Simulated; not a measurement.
Reactions of `[CH3][Ga]([Cl])[SeH]`.

Isolated molecules relaxed with PBE0-D4/def2-TZVP; ΔE leaves out vibrations. CCSD(T)/CBS adds triple-zeta CCSD(T) − MP2 to the extrapolated MP2 energy (def2 sets, frozen cores). This one scheme is used for every species, atoms too. For atomizations the MP2-based limit and the directly extrapolated one differ by several kJ/mol either way, and by 10 to 25 for some Ge, Se and Sn compounds, so smaller differences from it don't rank the levels. DFT in def2-TZVPP. Open shells (•) are unrestricted, without spin–orbit coupling. Spin–orbit coupling would lower the free atoms: a little for C, Cl; clearly for Ga, Se. Elements past krypton have def2 core potentials. Bonds to Ga, I, Se are less sure, by a few kJ/mol each and by 10 to 20 or more in all where they break to atoms, as the def2 sets lack core-valence functions. Scalar relativity is left out up to krypton. Each species was taken in one conformer, which may not be the lowest.

```csv
reaction,B2PLYP (kJ/mol),HF/CBS(def2) (kJ/mol),CCSD/CBS(def2) (kJ/mol)
`[CH3][Ga]([Cl])[SeH]` → C• + Cl• + Ga• + 4 H• + Se•,2491,1873,2508
`[CH3][Ga]([Cl])[SeH]` + H₂ → `[CH3][GaH][SeH]` + HCl,109,104,107
`[CH3][Ga]([Cl])[SeH]` + PH₃ → `P[SeH]` + `[CH3][GaH][Cl]`,97,97,99
`[CH3][Ga]([Cl])[SeH]` + HI → `[CH3][Ga]([Cl])[I]` + H₂Se,-26,-34,-26
`[CH3][Ga]([Cl])[SeH]` + H₂ → `[CH3][GaH][Cl]` + H₂Se,90,73,91
`[CH3][Ga]([Cl])[SeH]` + `NCO[SiH2]F` → `[CH3][Ga]([F])[SeH]` + `NCO[SiH2]Cl`,76,86,80
`[CH3][Ga]([Cl])[SeH]` → Cl• + `[CH3][Ga][SeH]`•,433,340,448
`[CH3][Ga]([Cl])[SeH]` + `CO[SiH2]C` → `CO[SiH](C)[SeH]` + `[CH3][GaH][Cl]`,39,43,35
`[CH3][Ga]([Cl])[SeH]` + CH₄ → `[CH3][Ga]([CH3])[SeH]` + HCl,146,162,140
`[CH3][Ga]([Cl])[SeH]` → `Cl[CH2][GaH][SeH]`,208,217,208
```

Q: Give the CCSD(T)/CBS values in the same order. (Estimate.)

A: Computed: 2547, 110, 99, -26, 96, 79, 457, 35, 139, 206 kJ/mol.

Largest T1 diagnostic: 0.013, for Ga•.

Wall times of runs on species here (2 to 13 atoms): PBE0-D4/def2-TZVPP single point (19 runs), 0.05 to 11 s each on 2 to 4 threads, plus one NVIDIA H100 GPU for one of the runs; PBE0-D4/def2-TZVP vibrational analysis (17 runs), 0.15 s to 4.1 min each on 2 to 4 threads, plus one NVIDIA H100 GPU for one of the runs. They ran on various AMD EPYC, Arm Neoverse and Intel Xeon processors (where recorded). Some hosts and some GPUs were shared with other jobs. The program was a development build.
